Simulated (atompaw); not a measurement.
**Plane-wave convergence, PAW (atompaw) potential for chromium**

atompaw 4.2.0.5 input, output lines left out:

```
Cr 24
GGA-PBE scalarrelativistic loggrid 1500 logderivrange -2 5 176
4 4 3 0 0 0
4 0 0.5
4 1 0
3 2 5.5
0 0 0
c
c
c
v
c
c
v
v
2
3.00 3.00 2.65 2.55
y
1.7
n
y
1.6
n
y
1.15
n
custom polynom2 7 10 vanderbiltortho sinc
3 0.5 troulliermartins
3.00
3.00
3.00
3.00
1.75
1.75
```

The pseudo-atom Hamiltonian at the reference potential is diagonalised in spherical Bessel functions j_l(qr) that vanish at 20 bohr, with q² up to the cutoff. All-electron valence levels (Ry): 4s -0.2729, 4p -0.0643, 3d -0.1429.

Problem. How do the lowest levels (Ry) of each channel move with the cutoff, and are there ghosts?

Solution.

| cutoff (Ry) | s #1 | s #2 | p #1 | d #1 | d #2 | f #1 | Σ f·Δε (mRy) |
| --- | --- | --- | --- | --- | --- | --- | --- |
| 8 | -0.2727 | 0.0024 | -0.0642 | 0.0456 | 0.1283 | 0.1010 | 1036.4 |
| 15 | -0.2729 | 0.0024 | -0.0642 | -0.0517 | 0.0543 | 0.1010 | 501.4 |
| 25 | -0.2729 | 0.0024 | -0.0643 | -0.1419 | 0.0512 | 0.1010 | 5.2 |
| 40 | -0.2729 | 0.0024 | -0.0643 | -0.1424 | 0.0512 | 0.1010 | 2.3 |
| 55 | -0.2729 | 0.0024 | -0.0643 | -0.1425 | 0.0512 | 0.1010 | 1.9 |
| 80 | -0.2729 | 0.0024 | -0.0643 | -0.1426 | 0.0512 | 0.1010 | 1.6 |
| 110 | -0.2729 | 0.0024 | -0.0643 | -0.1426 | 0.0512 | 0.1010 | 1.3 |
| 160 | -0.2729 | 0.0024 | -0.0643 | -0.1427 | 0.0512 | 0.1010 | 0.6 |
| 400 | -0.2729 | 0.0024 | -0.0643 | -0.1428 | 0.0512 | 0.1010 | 0.0 |

Result: no extra level below or beside the all-electron valence levels (s, p, d, f tested); 10 mRy is reached at 25 Ry and 1 mRy at 120 Ry.

The atompaw run behind this took 6.1 s on one thread (processor not recorded).
